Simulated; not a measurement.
## Two structures, one formula

The two ends of one reaction step of C$_{2}$H$_{8}$OSi, closed shell (PBE0-D4/def2-TZVP).

A:

```xyz
12
angstrom
Si -0.4671 0.5072 0.1059
O 0.7102 -0.6414 0.0367
C 1.6446 -0.8282 1.0713
H -1.3260 0.2779 1.3056
H 0.1532 1.8569 0.2578
C -1.4530 0.3902 -1.4611
H 2.2462 0.0733 1.2387
H 1.1536 -1.0972 2.0142
H 2.3149 -1.6417 0.7877
H -1.9074 -0.5980 -1.5597
H -2.2519 1.1362 -1.4654
H -0.8174 0.5648 -2.3318
```

B:

```json
{"atom": "Si1", "x (Å)": "-1.3796", "y (Å)": "0.6391", "z (Å)": "0.4619"}
{"atom": "O2", "x (Å)": "-0.0704", "y (Å)": "-0.8509", "z (Å)": "0.8580"}
{"atom": "C3", "x (Å)": "1.3482", "y (Å)": "-0.6445", "z (Å)": "0.8104"}
{"atom": "H4", "x (Å)": "-0.3355", "y (Å)": "-1.2177", "z (Å)": "1.7076"}
{"atom": "H5", "x (Å)": "-0.2630", "y (Å)": "1.6523", "z (Å)": "0.7381"}
{"atom": "C6", "x (Å)": "-1.1119", "y (Å)": "0.5380", "z (Å)": "-1.4289"}
{"atom": "H7", "x (Å)": "1.5626", "y (Å)": "-0.2389", "z (Å)": "-0.1746"}
{"atom": "H8", "x (Å)": "1.6551", "y (Å)": "0.0723", "z (Å)": "1.5731"}
{"atom": "H9", "x (Å)": "1.8615", "y (Å)": "-1.5991", "z (Å)": "0.9390"}
{"atom": "H10", "x (Å)": "-1.6699", "y (Å)": "-0.2914", "z (Å)": "-1.8703"}
{"atom": "H11", "x (Å)": "-1.5257", "y (Å)": "1.4619", "z (Å)": "-1.8525"}
{"atom": "H12", "x (Å)": "-0.0715", "y (Å)": "0.4788", "z (Å)": "-1.7618"}
```

Computed with an electronic-structure code (basis: def2-TZVPP); correlated methods freeze the cores. B3LYP uses VWN-RPA correlation.

Task: Which structure is lower at CCSD(T), and by how much? (To be estimated.)

Result: Computed: A, by 2.612 eV (electronic energy, against the other). By their contacts, A is C₂H₈OSi (CO[SiH2]C) and B is C₂H₈OSi ([CH3][OH][SiH][CH3]).

All methods give the same order:

| method | E(B) − E(A) (eV) |
| --- | --- |
| SPW92 | 2.453 |
| PBE-D4 | 2.454 |
| BLYP-D4 | 2.486 |
| r2SCAN-D4 | 2.715 |
| B97M-V | 2.625 |
| PBE0-D4 | 2.587 |
| B3LYP-D4 | 2.604 |
| r2SCAN0-D4 | 2.753 |
| BHLYP-D4 | 2.750 |
| CAM-B3LYP-D4 | 2.689 |
| wB97X-V | 2.703 |
| wB97M-V | 2.558 |
| B2PLYP | 2.688 |
| PBE-QIDH | 2.733 |
| RPA on PBE | 2.544 |
| HF | 2.915 |
| MP2 | 2.742 |
| CCSD | 2.651 |
| CCSD(T) | 2.612 |

T1 diagnostic: at most 0.012.

Labels in which every atom is bracketed show which atoms are joined, not bond orders.

For scale, one of the runs: CCSD(T)/def2-TZVPP, 247 basis functions, launched by `dft run in.yaml --threads 4 --pin off --events-out ev --progress --plain --max-ram 9574MiB`. Hardware: 4 CPU threads of an Arm Neoverse V1, shared host. Wall time 100 s; peak host memory 5.1 GiB.
